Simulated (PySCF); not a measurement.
Spectra and structures to be paired. Level of theory: PySCF, TDDFT B3LYP/def2-SVPD, vertical, gas phase, core orbitals frozen in the response. Geometries: GFN2-xTB; one conformer of each isolated species. Triplets are in the Tamm–Dancoff approximation.

A. `CC(=O)c1pc(C)cs1`
B. `C#CCCCC#N`
C. `C=C=C(C)CC#N`
D. `O=CC1([SiH3])C=C1`
E. `C#CC(C)(C)[SiH2]C`

Lowest singlet levels (six at most, fewer where fewer were computed) with oscillator strengths:

1. 187 nm (f 0.000); 181 nm (f 0.007); 179 nm (f 0.005); 173 nm (f 0.023); 172 nm (f 0.033); 162 nm (f 0.007); T1 5.55 eV
2. 375 nm (f 0.000); 310 nm (f 0.054); 292 nm (f 0.169); 281 nm (f 0.005); 213 nm (f 0.000); 208 nm (f 0.102); T1 2.64 eV
3. 313 nm (f 0.004); 237 nm (f 0.011); 230 nm (f 0.001); 212 nm (f 0.026); 196 nm (f 0.007); 188 nm (f 0.015); T1 3.41 eV
4. 191 nm (f 0.005); 189 nm (f 0.021); 187 nm (f 0.050); 186 nm (f 0.013); 177 nm (f 0.004); 175 nm (f 0.030); T1 5.43 eV
5. 221 nm (f 0.002); 199 nm (f 0.002); 191 nm (f 0.032); 179 nm (f 0.052); 176 nm (f 0.059); 174 nm (f 0.015); T1 4.62 eV

**Question.** Match each spectrum to its molecule.

**Answer.** 1 = B, 2 = A, 3 = D, 4 = E, 5 = C.
- A: S1 at 3.30 eV, HOMO-2→LUMO (98%); Löwdin shares by element: HOMO phosphorus 30%, carbon 28% or more, sulfur 28%; LUMO phosphorus 27%, carbon 15% or more, sulfur 14%, oxygen 13% (atoms not listed hold the other 31%); HOMO -7.07 and LUMO -2.68 eV; point group Cs, 2 of its 6 listed states under f = 0.0005.
- B: S1 at 6.64 eV, HOMO→LUMO (38%), HOMO→LUMO+1 (29%), HOMO→LUMO+2 (12%); Löwdin shares by element: HOMO carbon 88% or more, hydrogen 4% or more; LUMO carbon 44% or more (atoms not listed hold the other 56%); HOMO -7.87 and LUMO -0.02 eV.
- C: S1 at 5.62 eV, HOMO→LUMO (72%), HOMO→LUMO+1 (24%); Löwdin shares by element: HOMO carbon 81% or more (atoms not listed hold the other 19%); LUMO carbon 58% or more, nitrogen 10% (atoms not listed hold the other 32%); HOMO -7.43 and LUMO -0.42 eV.
- D: S1 at 3.96 eV, HOMO→LUMO (86%), HOMO→LUMO+1 (8%); Löwdin shares by element: HOMO carbon 38% or more, oxygen 33% (atoms not listed hold the other 29%); LUMO carbon 60% or more, oxygen 16% (atoms not listed hold the other 24%); HOMO -7.00 and LUMO -1.68 eV.
- E: S1 at 6.50 eV, HOMO→LUMO+3 (52%), HOMO→LUMO+1 (17%), HOMO-1→LUMO+1 (11%); Löwdin shares by element: HOMO carbon 73% or more, silicon 10% (atoms not listed hold the other 18%); LUMO carbon 30% or more, silicon 18% (atoms not listed hold the other 52%); HOMO -7.08 and LUMO 0.35 eV.
B and E have S1 within 0.15 eV of each other; their strongest listed levels stand at 7.23 eV (f 0.033) and 6.64 eV (f 0.050).

Timing: 5 timed runs behind this (TDDFT B3LYP/def2-SVPD; inputs of 12 to 19 atoms) needed 22 to 92 s of wall time each (median 38 s), on one thread of various Arm Neoverse processors (where recorded). Some hosts were shared with other jobs, which can slow a run.
